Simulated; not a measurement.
The aim was a calculation of Cl$_{4}$Zr (SMILES [Cl][Zr]([Cl])([Cl])[Cl]), singlet, geometry from GFN2-xTB (such geometries of metal compounds can be far from the true shape) (all electrons, no relativity) with BLYP/3-21G.

The input:
Input:
```yaml
crystal:
  periodic: [false, false, false]
  atoms:
    - {symbol: Zr, position_ang: [-0.00000000, 0.00000000, 0.00000000]}
    - {symbol: Cl, position_ang: [1.79919529, -0.56519177, -1.22978742]}
    - {symbol: Cl, position_ang: [0.64651622, 0.46587134, 2.10568355]}
    - {symbol: Cl, position_ang: [-0.98544887, 1.81277582, -0.90092002]}
    - {symbol: Cl, position_ang: [-1.46026264, -1.71345538, 0.02502389]}
basis:
  gaussian:
    orbitals: 3-21G.json
hamiltonian:
  xc: blyp
accuracy: tight
```
The basis file holds 3-21G in the JSON format of the Basis Set Exchange.

Output, abridged:

```
Error: YAML parse error: error: line 14 column 1: unknown variant `tight`, expected one of low, medium, high
  --> <input>:14:1
   |
12 | hamiltonian:
13 |   xc: blyp
14 | accuracy: tight
   | ^ unknown variant `tight`, expected one of low, medium, high
```

Task: Diagnose this run.

Result: accuracy has a value that isn't offered. The program stops before any SCF cycle: `Error: YAML parse error: error: line 14 column 1: unknown variant 'tight', expected one of low, medium, high`. Mend: low, medium or high.
```diff
   xc: blyp
-accuracy: tight
```
The mended run converges to -5356.58569 Eh.
